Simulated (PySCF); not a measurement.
Computed structure and properties of Gd(CH3)3

System: Gd(CH3)3 (singlet in the valence; each metal's 4f electrons, 7 of them, lie in its core potential, out of spins and levels); start: displaced along the imaginary mode (C3). Method: PySCF 2.14.0, RKS PBE0, Gd lcecp-1-SVP with ECP53, C def2-SVP, H def2-SVP; non-relativistic Hamiltonian with scalar-relativistic core potentials where named; density fitting; no spin-orbit coupling.

Input of the relaxation:

```python
mol = gto.M(atom='''
Gd    -0.00000     0.00000    -0.02919
C      2.41406    -0.01624     0.10187
H      2.85538     0.38510    -0.84693
H      2.82593     0.63946     0.90879
H      2.87573    -1.02327     0.25000
C     -1.19297     2.09876     0.10187
H     -1.76120     2.28028    -0.84693
H     -1.96675     2.12760     0.90879
H     -0.55169     3.00209     0.25000
C     -1.22109    -2.08252     0.10187
H     -1.09418    -2.66539    -0.84693
H     -0.85918    -2.76706     0.90879
H     -2.32404    -1.97882     0.25000''',
    basis={'Gd': 'lcecp-1-SVP', 'C': 'def2-SVP', 'H': 'def2-SVP'},
    ecp={'Gd': 'lcecp-1-SVP'},
    charge=0, spin=0)
mf = dft.RKS(mol, xc='PBE0')
mf.grids.atom_grid = (50, 194)  # f atoms: unpruned, at least (60, 302)
mf = mf.density_fit()  # fitting sets: Gd AutoAux, C def2-universal-JKFIT, H def2-universal-JKFIT
mf.conv_tol = 1e-08; mf.max_cycle = 55
mf.kernel(dm0)  # dm0: converged density of the start geometry
# quasi-Newton relaxation in Cartesian coordinates to a largest gradient under 0.00045 Eh/bohr, steps kept in the point group
```

Run from Python with OMP_NUM_THREADS=2; the lines above give its settings. Where DIIS fails, smearing, a level shift and second-order steps follow.
It took 83 s on 2 threads of Intel(R) Xeon(R) 6975P-C (Granite Rapids) (shared host), from the converged density of the start.

Course of the relaxation:

```json
{"step": "0", "energy above end (eV)": "0.1520", "largest force component within the symmetry (eV/Å)": "0.318"}
{"step": "1", "energy above end (eV)": "0.1334", "largest force component within the symmetry (eV/Å)": "0.112"}
{"step": "2", "energy above end (eV)": "0.1249", "largest force component within the symmetry (eV/Å)": "0.136"}
{"step": "3", "energy above end (eV)": "0.1140", "largest force component within the symmetry (eV/Å)": "0.144"}
{"step": "4", "energy above end (eV)": "0.1014", "largest force component within the symmetry (eV/Å)": "0.126"}
{"step": "5", "energy above end (eV)": "0.0890", "largest force component within the symmetry (eV/Å)": "0.102"}
{"step": "6", "energy above end (eV)": "0.0707", "largest force component within the symmetry (eV/Å)": "0.370"}
{"step": "7", "energy above end (eV)": "0.0540", "largest force component within the symmetry (eV/Å)": "0.106"}
{"step": "11", "energy above end (eV)": "0.0112", "largest force component within the symmetry (eV/Å)": "0.076"}
{"step": "12", "energy above end (eV)": "0.0066", "largest force component within the symmetry (eV/Å)": "0.049"}
{"step": "13", "energy above end (eV)": "0.0018", "largest force component within the symmetry (eV/Å)": "0.049"}
{"step": "14", "energy above end (eV)": "0.0002", "largest force component within the symmetry (eV/Å)": "0.027"}
{"step": "15", "energy above end (eV)": "0.0001", "largest force component within the symmetry (eV/Å)": "0.019"}
{"step": "16", "energy above end (eV)": "0.0000", "largest force component within the symmetry (eV/Å)": "0.012"}
```
(The steps between are left out.)

Relaxed geometry (C3):

```xyz
13

Gd    0.0000    0.0000   -0.8428
C     2.2160    0.0014    0.0405
H     3.0055    0.3069   -0.6750
H     2.2893    0.7023    0.8948
H     2.5075   -0.9952    0.4246
C    -1.1092    1.9184    0.0405
H    -1.7686    2.4493   -0.6750
H    -1.7529    1.6314    0.8948
H    -0.3919    2.6691    0.4246
C    -1.1068   -1.9198    0.0405
H    -1.2369   -2.7563   -0.6750
H    -0.5364   -2.3337    0.8948
H    -2.1156   -1.6740    0.4246
```

```json
{"contact": "Gd1–C2 (CH3)", "Å": "2.386"}
{"contact": "Gd1–C6 (CH3)", "Å": "2.386"}
{"contact": "Gd1–C10 (CH3)", "Å": "2.386"}
```

On the finer grid (75, 302):

| Quantity | Value |
| --- | --- |
| HOMO | -6.16 eV |
| LUMO | -1.63 eV |
| Dipole about the centre of mass | 4.47 D |
| Set of Mulliken populations of Gd1 outside the core potential | s 2.43, p 6.17, d 1.26, f 0.03 |
| D3(BJ) dispersion energy (not in the energies) | -0.216 eV |

```
atom  Mulliken (e)  Löwdin (e)  spin (e)
 Gd1          1.11        0.75      0.00
  C2         -0.57       -0.39      0.00
  H3          0.06        0.04      0.00
  H4          0.07        0.05      0.00
  H5          0.07        0.05      0.00
  C6         -0.57       -0.39      0.00
  H7          0.06        0.04      0.00
  H8          0.07        0.05      0.00
  H9          0.07        0.05      0.00
 C10         -0.57       -0.39      0.00
 H11          0.06        0.04      0.00
 H12          0.07        0.05      0.00
 H13          0.07        0.05      0.00
```

The 4f levels lie in the core potential and are missing. Their spin isn't counted.

On the grid (50, 194), as all that follows. Harmonic modes: a minimum within the noise of the softest modes; lowest 28 cm⁻¹ (negative: unstable), highest 3101 cm⁻¹, zero-point energy 2.688 eV.

Taking off one CH3 (charge -1, singlet; the rest: singlet) in vacuum, both parts rigid, costs 9.38 eV; the small basis without counterpoise inflates it. Most of it is the attraction of opposite charges; other ways to part are cheaper, and one spin state was tried for the rest.

Rigid scan of CH3 along the line from its metal:

distance to C2 (Å), energy (eV) and a bar:
```
     2.09      0.574 #######
     2.19      0.223 ###
     2.29      0.049 #
     2.39      0.000 
     2.49      0.040 
     2.59      0.141 ##
     2.79      0.454 #####
     3.09      1.037 ############
     3.49      1.805 #####################
     3.99      2.607 ##############################
```

One start shape was tried, so this needn't be the lowest isomer.

An lcecp potential fixes the number of 4f electrons, so in runs with it no electron can move into or out of that shell.
